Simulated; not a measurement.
Reaction (substitution at a C–C bond): `C[CH](C)[Sn][F]` + `[SH][GaH][Cl]` → `C[S][GaH][Cl]` + `C[CH2][Sn][F]`

Isolated molecules relaxed with PBE0-D4/def2-TZVP; ΔE leaves out vibrations. CCSD(T)/CBS is the MP2 limit (def2-TZVPP, def2-QZVPP) plus CCSD(T) − MP2 in def2-TZVPP, frozen cores. DFT in def2-TZVPP. B3LYP here is the variant with VWN-RPA as its local correlation; programs differ in this. def2 core potentials past Kr. For Ga, Sn outer-core shells are correlated without core-valence functions, which leaves a few kJ/mol of doubt a bond. Scalar relativity is left out up to krypton. One conformer a species, not always the lowest.

`C[CH](C)[Sn][F]`:

Cartesian coordinates in Å:
```
C -0.525 -0.607 1.068
C -0.306 -0.366 -0.420
C 1.128 0.053 -0.716
Sn -1.673 1.216 -1.105
F -0.888 2.518 0.126
H -0.354 0.308 1.643
H 0.168 -1.367 1.452
H -1.537 -0.958 1.294
H -0.545 -1.279 -0.979
H 1.842 -0.699 -0.359
H 1.317 0.185 -1.787
H 1.373 0.995 -0.217
```

`[SH][GaH][Cl]`:

Z-matrix (Å, degrees):
```
Ga
S 1 2.185
Cl 1 2.139 2 113.8
H 1 1.551 2 126.1 3 -180.0
H 2 1.344 1 93.3 3 180.0
```

`C[S][GaH][Cl]`:

Cartesian coordinates in Å:
```
C -1.313 -0.214 -0.426
S -0.448 -0.585 1.129
Ga 1.570 0.155 0.795
Cl 1.976 0.986 -1.147
H -0.614 -0.078 -1.249
H -1.969 -1.056 -0.642
H -1.910 0.688 -0.303
H 2.709 0.105 1.844
```

`C[CH2][Sn][F]`:

Z-matrix (Å, degrees):
```
C
C 1 1.523
H 1 1.092 2 111.2
H 1 1.095 2 111.8 3 120.8
H 1 1.094 2 111.6 3 -119.5
Sn 2 2.189 1 114.9 3 52.2
H 2 1.100 1 110.5 3 -65.5
H 2 1.096 1 111.9 3 176.9
F 6 1.954 2 93.5 1 -34.9
```

Q: Is it downhill or uphill in electronic energy at CCSD(T)/CBS, and by how much? (Best estimate.)

A: Computed: Uphill: ΔE = +11.5 kJ/mol.

Q: What do these levels give: LDA (SPW92), revPBE-D4, BLYP-D4, r2SCAN-D4, PBE0-D4, B2PLYP, revPBE, B3LYP, MP2/def2-SVP, MP2/def2-TZVPP, HF/CBS(def2), CCSD/CBS(def2)? (Estimate.)

A: The calculation gave: LDA (SPW92) 11.5, revPBE-D4 7.4, BLYP-D4 5.5, r2SCAN-D4 8.6, PBE0-D4 8.6, B2PLYP 8.6, revPBE 3.3, B3LYP 5.3, MP2/def2-SVP 24.1, MP2/def2-TZVPP 15.3, HF/CBS(def2) 8.9, CCSD/CBS(def2) 12.0 kJ/mol.

Largest T1 diagnostic among the species: 0.015.

From BLYP to BHLYP (50 % exact exchange), in def2-TZVPP and without D4, ΔE moves by +5.4 kJ/mol. In def2-TZVPP, CCSD(T) changes the Hartree–Fock value by +5.6 kJ/mol (the triples alone add −0.5 kJ/mol) and MP2 changes it by +6.1 kJ/mol. At CCSD(T), def2-SVP lies +12.7 kJ/mol from the extrapolated value and def2-TZVPP +3.3 kJ/mol.

Wall-clock times of runs on species here (5 to 12 atoms): revPBE-D4/def2-TZVPP single point (4 runs), 1.6 to 2.6 s each on 2 to 4 threads; PBE-D4/def2-TZVPP single point (4 runs), 1.8 to 3.1 s each on 2 to 4 threads; CCSD(T)/def2-SVP single point (4 runs), 3 to 12 s each on 2 to 4 threads; CCSD(T)/def2-QZVPP single point, 6.5 s on one NVIDIA H100 GPU, with 2 threads; PBE0-D4/def2-TZVP relaxation (4 runs), 18 to 45 s each on 2 to 4 threads; PBE0-D4/def2-TZVP vibrational analysis (4 runs), 86 s to 3.4 min each on 2 to 4 threads. They ran on Arm Neoverse V1 or Arm Neoverse V2 (where recorded). Some hosts and some GPUs were shared, so the times are rough. The program was a development build.
